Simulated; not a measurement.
`[BH2][Zn][F]` + `CF` → `F[CH2][Zn][F]` + BH₃  (formal exchange of groups at a Zn–B bond)

Computed with an electronic-structure code on PBE0-D4/def2-TZVP structures; ΔE is electronic, products minus reactants. CBS: MP2 limit from def2 TZ/QZ plus the TZ coupled-cluster correction, frozen cores. This one scheme is used for every species. Functionals use def2-TZVPP. HSE06 is defined as in plane-wave codes. Scalar relativity is left out up to krypton. One conformer a species, not always the lowest.

Is it downhill or uphill in electronic energy at CCSD(T)/CBS, and by how much? (An estimate is asked.)

The program gave: Uphill: ΔE = +7.5 kcal/mol.

What do these levels give: revPBE-D4, BLYP-D4, r2SCAN0-D4, BHLYP-D4, PBE, r2SCAN, PBE0, HSE06, MP2/def2-SVP, CCSD(T)/def2-SVP, MP2/def2-TZVPP, MP2/def2-QZVPP? (Best estimate.)

The calculation gave: revPBE-D4 7.8, BLYP-D4 7.2, r2SCAN0-D4 8.2, BHLYP-D4 7.8, PBE 8.4, r2SCAN 8.0, PBE0 8.6, HSE06 8.6, MP2/def2-SVP 8.3, CCSD(T)/def2-SVP 9.4, MP2/def2-TZVPP 6.8, MP2/def2-QZVPP 6.7 kcal/mol.

Largest T1 diagnostic among the species: 0.016.

Leaving LDA and LC-ωPBE aside and taking each functional with its dispersion term where it has one, the values, not all of them listed here, spread over 1.5 kcal/mol, from BLYP-D4 to B97M-V. At CCSD(T), def2-SVP lies +1.9 kcal/mol from the extrapolated value and def2-TZVPP +0.1 kcal/mol.

Wall times of runs on species here (4 to 6 atoms): CCSD(T)/def2-SVP single point (2 runs), 0.25 to 0.3 s each; PBE-D4/def2-TZVPP single point (4 runs), 0.65 to 2.6 s each; LC-wPBE/def2-TZVPP single point (2 runs), 1.4 to 2.8 s each; PBE0-D4/def2-TZVP vibrational analysis (4 runs), 3.5 to 56 s each. They ran on 2 threads of Arm Neoverse V1 or Arm Neoverse V2 (where recorded). Some hosts were shared, and the program was a development build.
